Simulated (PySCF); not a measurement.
This sextet lies 1.47 eV below the relaxed quartet at the level B3LYP-D3(BJ)/def2-TZVP // PBE-D3(BJ)/def2-SVP (PySCF).

## [Mn(NH3)4]2+ (charge 2, multiplicity 6)

Method: TPSSh-D3(BJ)/def2-TZVP // PBE-D3(BJ)/def2-SVP in PySCF 2.14.0.

The highest occupied spin orbital is -15.61 eV. The charge on the central atom (Mulliken) is 0.95 e and the charge on the central atom (meta-Löwdin) comes out as 1.23 e. The spin population on the central atom (Mulliken) is 4.97 and the total energy comes out as -37468.86 eV. The cost comes out as very roughly 50 core-minutes.

```xyz
17

Mn     0.0001     0.0001     0.0000
N      1.4322    -1.4970     0.6924
H      1.1032    -2.4750     0.6037
H      1.6948    -1.4063     1.6901
H      2.3371    -1.4862     0.1890
N     -1.9096    -0.2928     1.0193
H     -1.8475    -0.2809     2.0529
H     -2.3750    -1.1923     0.8026
H     -2.6246     0.4233     0.7990
N      0.7630     1.9982     0.4439
H      0.8061     2.2235     1.4538
H      0.2042     2.7683     0.0349
H      1.7251     2.1728     0.1029
N     -0.2855    -0.2084    -2.1556
H      0.5501     0.0258    -2.7207
H     -1.0336     0.3915    -2.5467
H     -0.5399    -1.1645    -2.4614
```
Charge +2, spin multiplicity 6.
